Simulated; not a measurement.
```yaml
crystal:
  periodic: [false, false, false]
  atoms:
    - {symbol: C, position_ang: [-1.948957, 1.041474, -1.380513]}
    - {symbol: C, position_ang: [-0.373939, 2.152004, 1.440004]}
    - {symbol: Si, position_ang: [2.982653, -0.362564, 1.308730]}
    - {symbol: Si, position_ang: [-0.567098, -2.920291, -1.344791]}
    - {symbol: H, position_ang: [-1.035917, 2.138350, -3.320560]}
    - {symbol: H, position_ang: [-4.323777, 1.406393, -1.400319]}
    - {symbol: H, position_ang: [-1.668258, 1.576304, 3.387792]}
    - {symbol: H, position_ang: [-0.002367, 4.525106, 1.500370]}
    - {symbol: H, position_ang: [4.299477, -1.321863, 4.149884]}
    - {symbol: H, position_ang: [5.356798, 0.893921, -0.571193]}
    - {symbol: H, position_ang: [-0.092989, -4.411866, -4.221736]}
    - {symbol: H, position_ang: [-2.456225, -4.837972, 0.526913]}
basis:
  gaussian: {orbitals: def2-mTZVPP}
hamiltonian: {xc: {name: BLYP}}
```

```sh
$ dft run in.yaml --threads 4 --pin off --events-out ev --progress --plain --max-ram 10444MiB
```

Shortened log:

```
Functional definition: BLYP
1320 factors; their error is unknown
mean field evaluation 1: about -17867.9944 eV, gradient 1.1e2 eV
mean field evaluation 2: about -17339.0338 eV, gradient 1.6e2 eV
mean field evaluation 4: about -17403.3841 eV, gradient 2.1e2 eV
mean field evaluation 8: about -17916.2137 eV, gradient 2.8e0 eV
mean field evaluation 16: about -17916.5102 eV, gradient 6.2e-5 eV
mean field -17916.51021220 eV, -658.4196060516 hartree, gradient 3.0e-6 eV, S^2 0.000000; 10 other end points of the search recorded, 0 dependent functions left out
reference -17916.51085402 eV, -658.4196296380 hartree; 24, 24 occupied and 108, 108 virtual orbitals, 1320 factors
Total energy: -17916.51085402 eV, -658.4196296380 hartree
```

In this input the geometry is stretched to more than twice its size. The run converged. The result belongs to that input, not to the molecule as meant.
